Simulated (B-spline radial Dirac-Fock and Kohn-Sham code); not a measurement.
**Auger decay of the N2 hole in Rf²⁺**

System: rutherfordium as Rf²⁺ in the configuration [Rn] 5f14 7s2 (predicted ground configuration).

Calculated with a radial finite-basis atomic code, using independent-particle rates on relativistic LDA orbitals of the hole state (multipoles up to L = 3, Coulomb Auger matrix elements, transition energies from Dirac-Fock). Kinetic energies are configuration averages from the vacuum level; the two-hole energies are estimated from single-hole states.

| transition | kinetic energy (eV) | width (meV) | share (%) |
| --- | --- | --- | --- |
| N2-N4N6 | 30.04 | 511 | 3.9 |
| N2-N4N7 | 48.80 | 2200 | 16.6 |
| N2-N3O3 | 93.93 | 284 | 2.1 |
| N2-N5N6 | 108.9 | 1390 | 10.5 |
| N2-N5N7 | 134.5 | 352 | 2.7 |
| N2-N4O1 | 209.9 | 729 | 5.5 |
| N2-N3O4 | 231.3 | 168 | 1.3 |
| N2-N3O5 | 250.5 | 229 | 1.7 |
| N2-N4O2 | 303.9 | 620 | 4.7 |
| N2-N5O2 | 385.3 | 508 | 3.8 |
| N2-N3O7 | 412.4 | 163 | 1.2 |
| N2-N4O3 | 430.4 | 591 | 4.5 |
| N2-N4O4 | 569.1 | 293 | 2.2 |
| N2-N6N7 | 574.1 | 208 | 1.6 |
| N2-N4O5 | 587.4 | 378 | 2.9 |
| N2-N4P1 | 685.9 | 145 | 1.1 |
| N2-N6O1 | 736.7 | 127 | 1.0 |
| N2-N4O6 | 746.5 | 177 | 1.3 |
| N2-N4O7 | 749.5 | 328 | 2.5 |
| N2-N6O2 | 830.5 | 440 | 3.3 |
| N2-N7O2 | 852.8 | 660 | 5.0 |
| N2-N6O4 | 1095.6 | 148 | 1.1 |
| N2-N6O5 | 1114.4 | 159 | 1.2 |
| N2-N7O4 | 1117.9 | 336 | 2.5 |

Coster-Kronig rates are the weakest part of this model and often come out 1.5 to 2.5 times too large. Super-Coster-Kronig decay this fast strains the one-particle picture, and such widths tend to come out too large. The listed channels hold 84 % of the non-radiative rate. Summed by principal shells, of 13.2 eV in all: NNO 53.1 %, NNN 35.6 %, NNP 5.4 %, NOO 4.9 %, NOP 0.8 %, NNQ 0.3 %.
